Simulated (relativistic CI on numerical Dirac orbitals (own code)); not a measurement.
Sensitivity of the levels of Pu XLVII to α

Calculated at this level of theory: Dirac-Coulomb-Breit CI, KLI orbitals optimised for each configuration, derivatives by finite differences, unscaled Slater integrals, QED left out (own radial code, finite nucleus).

Configuration list (outside the closed core [Ar] 3d10): 4s²4p⁶4d¹⁰4f², 4s²4p⁶4d⁹4f³, 4s²4p⁶4d¹⁰4f5s, 4s²4p⁵4d¹⁰4f³, 4s²4p⁶4d¹⁰4f5p, 4s²4p⁶4d¹⁰5s², 4s4p⁶4d¹⁰4f³, 4s²4p⁶4d¹⁰4f5d. Levels of other configurations are missing.

With x = (α/α₀)² − 1 an excitation energy changes as ω = ω₀ + qx; K = 2q/ω₀ is the relative enhancement. Terms are leading LS components, so labels can repeat.

Lowest level 4s²4p⁶4d¹⁰4f² ³H4.

| Level | ω₀ (cm⁻¹) | q (cm⁻¹) |
| --- | --- | --- |
| 4s²4p⁶4d¹⁰4f² ³F2 | 37911 | 5268 |
| 4s²4p⁶4d¹⁰4f² ³H5 | 130543 | 127300 |
| 4s²4p⁶4d¹⁰4f² ³P0 | 140714 | 14130 |
| 4s²4p⁶4d¹⁰4f² ¹G4 | 150533 | 127000 |
| 4s²4p⁶4d¹⁰4f² ³F3 | 153095 | 128800 |
| 4s²4p⁶4d¹⁰4f² ¹I6 | 196004 | 142100 |
| 4s²4p⁶4d¹⁰4f² ³P2 | 205091 | 126800 |
| 4s²4p⁶4d¹⁰4f² ³P1 | 233417 | 130500 |
| 4s²4p⁶4d¹⁰4f² ³F4 | 290678 | 256200 |
| 4s²4p⁶4d¹⁰4f² ³H6 | 292517 | 237400 |
| 4s²4p⁶4d¹⁰4f² ³P2 | 349920 | 254400 |
| 4s²4p⁶4d¹⁰4f² ¹S0 | 462705 | 245600 |
| 4s²4p⁶4d⁹4f³ ⁵H°4 | 2411792 | 23660 |

At this charge energies of transitions that change n are usually good to better than 1 %, and those within a shell (Δn = 0) to a few per cent.

(1) Which transition from the lowest level has the largest |K|?

Answers

(1) 4s²4p⁶4d¹⁰4f² ³H5 at 130543 cm⁻¹, K = 1.95.
